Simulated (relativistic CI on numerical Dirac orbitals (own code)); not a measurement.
Np88+: what numerical and physical settings do to a radial Dirac CI calculation

Reference input:

```
atom Np  Z=93  charge=88  electrons=5
nucleus A=237  rms_radius_fm=5.7436
hamiltonian dirac-coulomb  breit=on  qed=on  c_scale=1
orbitals kli  potential=per-configuration
slater_scale 1
correlation none
mixing on
grid step=0.0125 r_max=2
scf mixing=0.4 start=green max_iterations=150 tolerance=2e-08 node_fill=0.05
configurations
  [He] 2s2 2p
  [He] 2s 2p2
  [He] 2p3
  [He] 2s2 3s
  [He] 2s2 3p
end
```

Computed lowest total energy -13508.22953 Ha, first excitation 3372128.9 cm⁻¹, 35 SCF steps. Runs with settings changed; * marks those that are bad on purpose:

```
                             Changed    Outcome    Lowest level  ΔE (Ha)  First excitation (cm⁻¹)  SCF steps                                                         Message
Slater scale 1.2, iteration limit 30  converged  2s2 2p 2P°_1/2   -0.027                3401597.3         35                                                                
      configuration list: overfill *    refused                                                            0  configuration [He] 2p7: a shell holds more than 4l+2 electrons
```
